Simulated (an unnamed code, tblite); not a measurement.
Removing an electron: (Et2In-mu-NHMe)2 (C₁₀H₂₈In₂N₂). Charge 0, multiplicity 1. Geometry: PBE-D4/def2-SVP. The unnamed code, gas phase; energy differences of separate SCF runs; the oxidised species was run as a doublet alone.

```xyz
42

In   -0.9818   -0.3988    1.4552
C     0.0640   -0.1596    3.3791
C     1.5069    0.3266    3.2158
C    -2.9538   -1.0885    0.7680
C    -3.3436   -2.5021    1.2103
N    -0.5511    1.5093    0.2945
C    -1.6983    2.1982   -0.3095
In    0.9404    0.5426   -1.1219
C     2.9293    1.2689   -0.5048
C     2.9448    2.7302   -0.0463
C    -0.1257    0.2983   -3.0318
C     0.5914   -0.5696   -4.0702
N     0.5377   -1.3607    0.0564
C     0.0982   -2.5416   -0.6963
H     0.0301   -1.1322    3.9138
H    -0.5275    0.5502    3.9954
H     2.0242    0.4611    4.1921
H     2.1266   -0.3840    2.6280
H     1.5686    1.3037    2.6902
H    -3.7039   -0.3450    1.1119
H    -2.9328   -1.0118   -0.3408
H    -4.3419   -2.8060    0.8224
H    -2.6196   -3.2655    0.8550
H    -3.3889   -2.5958    2.3158
H    -0.0503    2.1699    0.9054
H    -1.4018    3.0739   -0.9312
H    -2.2476    1.5039   -0.9781
H    -2.4324    2.5645    0.4446
H     3.2710    0.5970    0.3117
H     3.6315    1.1142   -1.3508
H     2.2684    2.9072    0.8181
H     3.9571    3.0622    0.2762
H     2.6223    3.4260   -0.8501
H    -0.3245    1.3142   -3.4348
H    -1.1197   -0.1289   -2.7763
H     0.0085   -0.6704   -5.0134
H     1.5815   -0.1524   -4.3505
H     0.7737   -1.6002   -3.6988
H     1.3831   -1.6017    0.5926
H    -0.1645   -3.4035   -0.0407
H     0.8615   -2.9048   -1.4224
H    -0.8111   -2.2990   -1.2839
```

In the def2 sets In takes a core potential; there is no spin–orbit coupling. The xTB rows come from tblite. Single mean-field runs in def2-TZVP are fitted with def2-universal-jkfit. HOMO above LUMO, or a gap near zero within one spin, warns that the state may not be the lowest or that an electron is smeared out.

```
              level  −HOMO (eV)  vertical IE (eV)  −LUMO (eV)  HOMO–LUMO gap (eV)                                     remarks
           GFN1-xTB        9.61             11.68        5.78                3.83                                           –
           GFN2-xTB        9.49             11.38        5.71                3.78                                           –
   PBE-D4/def2-TZVP        5.08              7.13        0.83                4.25  gap within one spin near zero (+1 doublet)
revPBE-D4/def2-TZVP        5.02              7.17        0.70                4.32  gap within one spin near zero (+1 doublet)
  PBE0-D4/def2-TZVP        6.26              7.60        0.09                6.16                                           –
```

  Raw xTB energy differences between charge states are shifted by several eV; the methods need an empirical correction for them.

Wall time of the runs with 42 atoms in the input: PBE-D4/def2-TZVP single point in the unnamed code (2 runs), 3.8 to 6.5 s each on one NVIDIA H100 GPU, with 2 threads; revPBE-D4/def2-TZVP single point in the unnamed code (2 runs), 4.2 to 6.5 s each on one NVIDIA H100 GPU, with 2 threads; PBE0-D4/def2-TZVP single point in the unnamed code (2 runs), 5.5 to 9.5 s each on one NVIDIA H100 GPU, with 2 threads. They ran on 2 threads of AMD EPYC 7R13, plus one NVIDIA H100 GPU. Each time covers all that its run computed. The hosts and some GPUs were shared, so the times are rough. The unnamed code was a development build.
